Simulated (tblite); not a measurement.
Species: C3H5BCl2O3.
Bonds: C1–O2, O2–C3, C3–O4 (double), C3–O5, O5–C6, C6–B7, B7–Cl8, B7–Cl9. Hydrogens: H10, H11, H12 on C1; H13, H14 on C6.

Computed with GFN2-xTB (tblite), gas phase: L-BFGS steps from a force-field or distance-geometry start until the largest atomic force falls under 0.01 eV/Å.

Step 52: E = -859.4561 eV
```
atom  x, y, z in Å  |  force x, y, z in eV/Å
C1      2.9674   -0.0097   -0.0107   -0.036  -0.005   0.005
O2      1.6846   -0.6088    0.1603    0.054  -0.007   0.013
C3      0.6411    0.1536   -0.1522    0.042   0.045   0.031
O4      0.6860    1.2485   -0.6369    0.075  -0.024   0.037
O5     -0.4823   -0.4915    0.1816   -0.047   0.037   0.004
C6     -1.6798    0.2814    0.0238   -0.047   0.025  -0.048
B7     -2.9883   -0.6304    0.1824   -0.090  -0.047  -0.015
Cl8    -2.8738   -2.3261    0.0706    0.000   0.082   0.020
Cl9    -4.5258    0.1080    0.4301    0.233  -0.033  -0.040
H10     3.6866   -0.7129    0.4071   -0.084   0.025  -0.035
H11     3.1763    0.1640   -1.0693   -0.036   0.009   0.051
H12     3.0064    0.9409    0.5277    0.037  -0.027  -0.073
H13    -1.6490    0.7675   -0.9641   -0.047  -0.047  -0.004
H14    -1.6502    1.1150    0.7378   -0.055  -0.033   0.054
```

Step 53: E = -859.4585 eV
```
atom  x, y, z in Å  |  force x, y, z in eV/Å
C1      2.9661   -0.0104   -0.0065   -0.034   0.004  -0.003
O2      1.6844   -0.6076    0.1699    0.023  -0.018   0.015
C3      0.6436    0.1560   -0.1491    0.023   0.016   0.040
O4      0.6931    1.2493   -0.6361    0.057  -0.010   0.029
O5     -0.4815   -0.4882    0.1809   -0.033   0.040  -0.001
C6     -1.6808    0.2790    0.0139   -0.033   0.018  -0.007
B7     -2.9860   -0.6339    0.1834    0.007   0.021  -0.023
Cl8    -2.8788   -2.3212    0.0486    0.015  -0.081   0.008
Cl9    -4.5047    0.1081    0.4691    0.055   0.036  -0.017
H10     3.6866   -0.7127    0.4099   -0.077   0.028  -0.040
H11     3.1666    0.1619   -1.0669   -0.009   0.009   0.056
H12     3.0045    0.9414    0.5296    0.056  -0.019  -0.069
H13    -1.6546    0.7571   -0.9748   -0.026  -0.036  -0.099
H14    -1.6595    1.1207    0.7161   -0.024  -0.007   0.110
```

Step 54: E = -859.4600 eV
```
atom  x, y, z in Å  |  force x, y, z in eV/Å
C1      2.9655   -0.0116   -0.0091   -0.031   0.007  -0.008
O2      1.6850   -0.6087    0.1686   -0.012  -0.014   0.016
C3      0.6447    0.1570   -0.1483    0.001  -0.003   0.042
O4      0.6941    1.2513   -0.6330    0.067  -0.007   0.030
O5     -0.4812   -0.4874    0.1797   -0.022   0.033   0.004
C6     -1.6813    0.2788    0.0163   -0.023   0.052  -0.009
B7     -2.9861   -0.6359    0.1793    0.028   0.003  -0.028
Cl8    -2.8758   -2.3264    0.0667    0.012  -0.042   0.008
Cl9    -4.5054    0.1102    0.4441    0.037   0.031  -0.017
H10     3.6875   -0.7122    0.4058   -0.064   0.009  -0.030
H11     3.1634    0.1605   -1.0693    0.002   0.015   0.032
H12     3.0040    0.9397    0.5262    0.060   0.005  -0.057
H13    -1.6513    0.7701   -0.9668   -0.034  -0.060  -0.079
H14    -1.6639    1.1142    0.7279   -0.022  -0.030   0.095
```

Step 55: E = -859.4627 eV
```
atom  x, y, z in Å  |  force x, y, z in eV/Å
C1      2.9672   -0.0152   -0.0182   -0.023   0.014  -0.024
O2      1.6872   -0.6071    0.1612   -0.090  -0.015   0.025
C3      0.6488    0.1655   -0.1476   -0.047  -0.043   0.041
O4      0.6992    1.2625   -0.6250    0.070  -0.001   0.036
O5     -0.4775   -0.4816    0.1768   -0.011   0.019   0.027
C6     -1.6832    0.2776    0.0274   -0.006   0.104  -0.014
B7     -2.9857   -0.6457    0.1692   -0.004   0.010  -0.039
Cl8    -2.8752   -2.3426    0.1247    0.014   0.062   0.006
Cl9    -4.5126    0.1169    0.3587    0.081  -0.026  -0.023
H10     3.6875   -0.7154    0.3937   -0.011  -0.052   0.004
H11     3.1626    0.1555   -1.0768    0.022   0.029  -0.045
H12     3.0117    0.9343    0.5148    0.056   0.077  -0.014
H13    -1.6478    0.8040   -0.9396   -0.053  -0.100  -0.018
H14    -1.6831    1.0909    0.7688    0.004  -0.079   0.038
```

Question: Estimate the geometry and energy of step 56. (The exact step hangs on the optimiser's Hessian estimate; all steps are aligned on step 55, rigid shifts and turns removed.)

Answer: E = -859.4642 eV, largest force 0.090 eV/Å
```
atom  x, y, z in Å  |  force x, y, z in eV/Å
C1      2.9667   -0.0152   -0.0184   -0.016   0.007  -0.011
O2      1.6864   -0.6059    0.1636   -0.077  -0.015   0.032
C3      0.6487    0.1672   -0.1451   -0.043  -0.043   0.030
O4      0.7020    1.2639   -0.6229    0.049   0.010   0.034
O5     -0.4783   -0.4796    0.1774   -0.001   0.024   0.020
C6     -1.6844    0.2787    0.0249    0.011   0.062   0.004
B7     -2.9853   -0.6466    0.1660    0.041  -0.010  -0.028
Cl8    -2.8776   -2.3441    0.1249    0.023   0.053  -0.001
Cl9    -4.5052    0.1171    0.3619   -0.006   0.007  -0.018
H10     3.6854   -0.7169    0.3931    0.000  -0.054   0.004
H11     3.1616    0.1551   -1.0767    0.018   0.023  -0.062
H12     3.0159    0.9350    0.5128    0.041   0.074  -0.004
H13    -1.6494    0.8022   -0.9430   -0.044  -0.077  -0.013
H14    -1.6874    1.0888    0.7697    0.005  -0.063   0.014
```

The energy changes by -0.0015 eV. The first-order estimate −F·Δx gives -0.0021 eV and the mean of the old and new forces, exact on a quadratic surface, -0.0015 eV. The step makes an angle of 60° with the force vector and moves no atom by more than 0.008 Å.

What follows is the cost of the whole relaxation. Hardware: an Intel Xeon at 2.50 GHz with one thread, shared host with 64 logical CPUs at a one-minute load of 61. Cost: 2.2 s wall.
